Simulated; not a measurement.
Results of a calculation; reference values are marked as such.
Species: Au3+. Configuration: [Xe] 4f14 5d8 (the NIST ground configuration).

Level of theory: scalar-relativistic Kohn-Sham, LDA (Slater exchange, VWN5 correlation), spin-polarised, spherical densities, finite nucleus; open shells are filled with parallel spins first (spin-orbit coupling, left out, can overturn this in heavy ions); Fermi nuclear charge, rms radius 5.4371 fm (a radial shooting solver on a logarithmic mesh with Libxc functionals).

Energy parts (eV):
part                       energy
total                  -516874.33
kinetic                 577837.85
electron-nucleus      -1283314.86
Hartree                 198143.17
exchange-correlation     -9540.50

Orbitals (lengths in bohr, moments of r in powers of bohr; r(90%) holds 90 % of the orbital's charge):
| orbital | occ. | eigenvalue (eV) | <r^2> | r(90%) |
|---|---|---|---|---|
| 1s up | 1 | -80713.42 | 0.0003938 | 0.0309 |
| 1s down | 1 | -80713.42 | 0.0003938 | 0.0309 |
| 2s up | 1 | -14273.92 | 0.006003 | 0.111 |
| 2s down | 1 | -14273.76 | 0.006003 | 0.111 |
| 2p up | 3 | -12354.51 | 0.005049 | 0.105 |
| 2p down | 3 | -12354.38 | 0.005049 | 0.105 |
| 3s up | 1 | -3396.791 | 0.03873 | 0.270 |
| 3s down | 1 | -3396.709 | 0.03873 | 0.270 |
| 3p up | 3 | -2839.781 | 0.03978 | 0.277 |
| 3p down | 3 | -2839.695 | 0.03978 | 0.277 |
| 3d up | 5 | -2242.429 | 0.03294 | 0.260 |
| 3d down | 5 | -2242.307 | 0.03294 | 0.260 |
| 4s up | 1 | -765.3337 | 0.1873 | 0.584 |
| 4s down | 1 | -765.1689 | 0.1873 | 0.584 |
| 4p up | 3 | -582.5289 | 0.2140 | 0.629 |
| 4p down | 3 | -582.3632 | 0.2139 | 0.629 |
| 4d up | 5 | -362.6461 | 0.2431 | 0.684 |
| 4d down | 5 | -362.4506 | 0.2430 | 0.684 |
| 5s up | 1 | -145.4782 | 0.9567 | 1.32 |
| 5s down | 1 | -144.4591 | 0.9535 | 1.32 |
| 4f up | 7 | -118.3602 | 0.3014 | 0.801 |
| 4f down | 7 | -118.0926 | 0.3002 | 0.799 |
| 5p up | 3 | -96.5477 | 1.273 | 1.54 |
| 5p down | 3 | -95.3456 | 1.270 | 1.54 |
| 5d up | 5 | -41.5216 | 2.371 | 2.16 |
| 5d down | 3 | -40.2366 | 2.397 | 2.18 |

The highest occupied level is 5d down at -40.237 eV. The electron density at the nucleus is 2.292e+06 e/bohr^3 (large components only). The density falls to 0.001 e/bohr^3 at r = 3.28 bohr.

Cost: the calculation behind this took 0.2 s (wall time) on one thread (processor not recorded).
